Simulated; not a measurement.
Program: an electronic-structure code. Geometries: PBE0-D4/def2-TZVP. ΔE: electronic, gas phase. CCSD(T)/CBS adds triple-zeta CCSD(T) − MP2 to the extrapolated MP2 energy (def2 sets, frozen cores). This one scheme is used for every species. Functionals use def2-TZVPP. Each species was taken in one conformer, which may not be the lowest.

Consider the ligand exchange at a B–O bond: `COB(C)N` + NH₃ → `CB(N)N` + CH₃OH.

Problem. Is it downhill or uphill in electronic energy at CCSD(T)/CBS, and by how much? (Estimate.)

Solution. The calculation gave: Uphill: ΔE = +31.4 kJ/mol.

Problem. What do these levels give: PBE-QIDH, CAM-B3LYP, HF/def2-SVP, CCSD(T)/def2-SVP, MP2/CBS(def2), CCSD/CBS(def2)? (Best estimate.)

Solution. Computed: PBE-QIDH 28.9, CAM-B3LYP 29.5, HF/def2-SVP 31.0, CCSD(T)/def2-SVP 37.7, MP2/CBS(def2) 30.3, CCSD/CBS(def2) 30.3 kJ/mol.

Largest T1 diagnostic among the species: 0.011.

Leaving LDA and LC-ωPBE aside and taking each functional with its dispersion term where it has one, the values, not all of them listed here, spread over 9.1 kJ/mol, from HSE06-D4 to B97M-V. LDA lies +3.2 kJ/mol from PBE without D4. At CCSD(T), def2-SVP lies +6.3 kJ/mol from the extrapolated value and def2-TZVPP +1.8 kJ/mol.

Wall times of runs on species here (4 to 13 atoms): LC-wPBE/def2-TZVPP single point (2 runs), 0.75 to 1.9 s each; PBE0-D4/def2-TZVP vibrational analysis (4 runs), 7.5 s to 2.3 min each. They ran on 2 to 4 threads of AMD EPYC 7R13 or Intel Xeon Platinum 8488C (where recorded). Some hosts were shared with other jobs. The program was a development build.
